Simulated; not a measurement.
Ionisation ladder of silver, from Ag XXIII to Ag XLIV. Each ion is in the ground configuration listed by NIST, and IE = E(next ion) - E(this ion). Method: non-relativistic Kohn-Sham, TPSS, spin-polarised, spherical densities, point nucleus; open shells are filled with parallel spins first (spin-orbit coupling, left out, can overturn this in heavy ions); meta-GGA in the generalised Kohn-Sham scheme; relativity is left out, which matters for an element this heavy; computed with a radial shooting solver on a logarithmic mesh with Libxc functionals.

| species | configuration | IE, Delta-SCF (eV) | -e(HOMO) (eV) | HOMO | IE, NIST (eV) | kind | error (eV) |
|---|---|---|---|---|---|---|---|
| Ag XXIII | [Ar] 3d7 | 1083.8 | 1050.8 | 3d down | 1082 | theory | +1.8 |
| Ag XXIV | [Ar] 3d6 | 1150.6 | 1117.1 | 3d down | 1149 | theory | +1.6 |
| Ag XXV | [Ar] 3d5 | 1239.6 | 1204.3 | 3d up | 1231 | theory | +8.6 |
| Ag XXVI | [Ar] 3d4 | 1311.0 | 1275.1 | 3d up | 1308 | theory | +3.0 |
| Ag XXVII | [Ar] 3d3 | 1383.6 | 1347.2 | 3d up | 1382 | theory | +1.6 |
| Ag XXVIII | [Ar] 3d2 | 1457.4 | 1420.3 | 3d up | 1460 | theory | -2.6 |
| Ag XXIX | [Ar] 3d1 | 1532.0 | 1494.5 | 3d up | 1535 | theory | -3.0 |
| Ag XXX | [Ar] | 1743.0 | 1710.0 | 3p | 1747 | semi-emp. | -4.0 |
| Ag XXXI | [Ne] 3s2 3p5 | 1808.9 | 1776.0 | 3p down | 1811 | semi-emp. | -1.6 |
| Ag XXXII | [Ne] 3s2 3p4 | 1873.7 | 1841.6 | 3p down | 1888 | semi-emp. | -14.3 |
| Ag XXXIII | [Ne] 3s2 3p3 | 1962.4 | 1928.0 | 3p up | 1979 | semi-emp. | -16.6 |
| Ag XXXIV | [Ne] 3s2 3p2 | 2030.8 | 1996.7 | 3p up | 2077 | semi-emp. | -46.2 |
| Ag XXXV | [Ne] 3s2 3p1 | 2098.1 | 2064.7 | 3p up | 2131 | semi-emp. | -32.9 |
| Ag XXXVI | [Ne] 3s2 | 2237.3 | 2208.7 | 3s | 2302 | semi-emp. | -64.7 |
| Ag XXXVII | [Ne] 3s1 | 2310.2 | 2281.4 | 3s up | 2372.0 | semi-emp. | -61.8 |
| Ag XXXVIII | [Ne] | 5541.0 | 5446.8 | 2p | 5558 | semi-emp. | -17.0 |
| Ag XXXIX | [He] 2s2 2p5 | 5728.7 | 5635.1 | 2p down | 5753 | semi-emp. | -24.3 |
| Ag XL | [He] 2s2 2p4 | 5912.3 | 5821.8 | 2p down | 5966 | semi-emp. | -53.7 |
| Ag XLI | [He] 2s2 2p3 | 6169.9 | 6071.4 | 2p up | 6170 | semi-emp. | -0.1 |
| Ag XLII | [He] 2s2 2p2 | 6366.2 | 6268.3 | 2p up | 6551 | semi-emp. | -184.8 |
| Ag XLIII | [He] 2s2 2p1 | 6558.0 | 6463.4 | 2p up | 6785 | semi-emp. | -227.0 |
| Ag XLIV | [He] 2s2 | 6829.4 | 6761.5 | 2s | 7082 | semi-emp. | -252.6 |

Reference values: NIST Atomic Spectra Database (exp. = measured, semi-emp. = semi-empirical, theory = theoretical value adopted there). Errors are taken from the NIST values before rounding. The ionisation energy per charge of the ion left behind rises most, in proportion, at Ag XXXVIII ([Ne]), from 62.439 to 145.82 eV. Against the entries that are not theoretical the mean signed error is -1.5 % and the largest -3.6 %. Relativity is left out here, which matters for elements this heavy. Open shells are spherical and high-spin; term and fine-structure splittings are not resolved.

Run times: 23 timed runs behind this needed 0.04 to 0.13 s of wall time each (median 0.1 s), on one thread (processor not recorded).
